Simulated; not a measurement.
Se I, 34 electrons, occupied as [Ar] 3d8 4s2 4p6 (not the ground configuration).

Calculated with a radial shooting solver on a logarithmic mesh with Libxc functionals: scalar-relativistic Kohn-Sham, PBEsol, spin-polarised, spherical densities, finite nucleus; open shells are filled with parallel spins first; Fermi nuclear charge, rms radius 4.14 fm.

Energy parts (hartree):
part                       energy
total                 -2424.16175
kinetic                2473.64121
electron-nucleus      -5821.45171
Hartree                1008.59075
exchange-correlation    -84.94200

Orbitals (lengths in bohr, moments of r in powers of bohr; <r^-3> diverges for s and p1/2; r(max) is where P^2 peaks):
orbital  occ.  eigenvalue (hartree)  <r^-3>      <r>   r(max)       <r^4>
1s up       1             -460.2466       -  0.04411  0.02882  0.00001767
1s down     1             -460.2456       -  0.04411  0.02882  0.00001767
2s up       1             -60.23286       -   0.1961   0.1646    0.003554
2s down     1             -60.15402       -   0.1960   0.1646    0.003544
2p up       3             -53.12184    1224   0.1713   0.1318    0.002587
2p down     3             -53.06229    1226   0.1711   0.1318    0.002576
3s up       1              -8.78488       -   0.5645   0.4985      0.2111
3s down     1              -8.66697       -   0.5657   0.4989      0.2134
3p up       3              -6.55058   183.5   0.5751   0.4948      0.2501
3p down     3              -6.43360   182.0   0.5769   0.4955      0.2540
3d up       5              -2.87478   22.17   0.5877   0.4396      0.3745
3d down     3              -2.75311   21.93   0.5926   0.4414      0.3925
4s up       1              -0.80502       -    1.636    1.401       15.13
4s down     1              -0.78853       -    1.651    1.412       15.70
4p up       3              -0.33796   16.29    1.995    1.609       39.25
4p down     3              -0.32846   15.73    2.020    1.626       41.32

The highest occupied level is 4p down at -8.938 eV. The electron density at the nucleus is 4.024e+04 e/bohr^3 (large components only).

Run on one thread of a shared host, so times are rough (Arm Neoverse N1): 0.24 s of CPU time, 0.24 s wall, 14 iterations on 2437 mesh points.
